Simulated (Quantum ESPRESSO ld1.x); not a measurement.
Values are calculated unless marked as measured or tabulated.
All-electron atom: Bk IV in [Rn] 5f8 (the NIST ground configuration). Code: ld1.x of Quantum ESPRESSO 7.5. Model: Dirac Kohn-Sham, PW91, spin-unpolarised, spherical densities, point nucleus; open shells fill j = l - 1/2 first. Some entries of the table are withheld. Estimate them.

| orbital | occ. | eigenvalue (Ry) | r(max) (bohr) | <1/r> (bohr^-1) |
|---|---|---|---|---|
| 1s1/2 | 2 | -9705.30 | 0.0074 | 136.1 |
| 2s1/2 | 2 | -1851.45 | 0.045 | 34.81 |
| 2p1/2 | 2 | -1787.54 | 0.032 | 34.64 |
| 2p3/2 | 4 | -1419.78 | 0.041 | 24.24 |
| 3s1/2 | 2 | -476.663 | 0.126 | (1) |
| 3p1/2 | 2 | -447.765 | 0.116 | 12.44 |
| 3p3/2 | 4 | -361.838 | 0.136 | 9.677 |
| 3d3/2 | 4 | -317.359 | 0.104 | 9.581 |
| 3d5/2 | 6 | -300.502 | 0.109 | 9.058 |
| 4s1/2 | 2 | -126.640 | 0.281 | 5.386 |
| 4p1/2 | 2 | -113.448 | (2) | 5.265 |
| 4p3/2 | 4 | -90.4487 | (3) | 4.319 |
| 4d3/2 | 4 | -69.8540 | (4) | 4.144 |
| 4d5/2 | 6 | -65.7128 | (5) | 3.960 |
| 4f5/2 | 6 | -38.5870 | 0.261 | 3.713 |
| 4f7/2 | 8 | -37.4603 | 0.265 | 3.643 |
| 5s1/2 | 2 | -30.3325 | 0.577 | 2.427 |
| 5p1/2 | 2 | (6) | 0.591 | 2.311 |
| 5p3/2 | 4 | (7) | 0.660 | 1.953 |
| 5d3/2 | 4 | -11.5083 | 0.704 | 1.734 |
| 5d5/2 | 6 | -10.6463 | 0.727 | 1.661 |
| 6s1/2 | 2 | -6.01934 | 1.20 | 1.021 |
| 6p1/2 | 2 | (8) | 1.31 | 0.9094 |
| 6p3/2 | 4 | (9) | 1.51 | 0.7612 |
| 5f5/2 | 6 | -2.36642 | 0.881 | 1.153 |
| 5f7/2 | 2 | -2.25122 | 0.902 | 1.122 |
| 6d3/2 | 0 | -1.75446 | 1.98 | 0.5391 |
| 7s1/2 | 0 | -1.74352 | 2.83 | 0.4152 |
| 6d5/2 | 0 | -1.67984 | 2.06 | 0.5156 |
| 7p1/2 | 0 | -1.37118 | 3.27 | 0.3632 |
| 7p3/2 | 0 | -1.20385 | 3.66 | 0.3281 |
| 6f5/2 | 0 | -0.66730 | 4.00 | 0.2628 |
| 6f7/2 | 0 | -0.66186 | 4.06 | 0.2615 |

Answer. 
(1) 3s1/2 <1/r> (bohr^-1): 12.56
(2) 4p1/2 r(max) (bohr): 0.276
(3) 4p3/2 r(max) (bohr): 0.311
(4) 4d3/2 r(max) (bohr): 0.299
(5) 4d5/2 r(max) (bohr): 0.309
(6) 5p1/2 eigenvalue (Ry): -25.0164
(7) 5p3/2 eigenvalue (Ry): -19.2266
(8) 6p1/2 eigenvalue (Ry): -4.43585
(9) 6p3/2 eigenvalue (Ry): -3.48112

Run time: the calculation behind this took 1.9 s of wall time on one thread (processor not recorded).
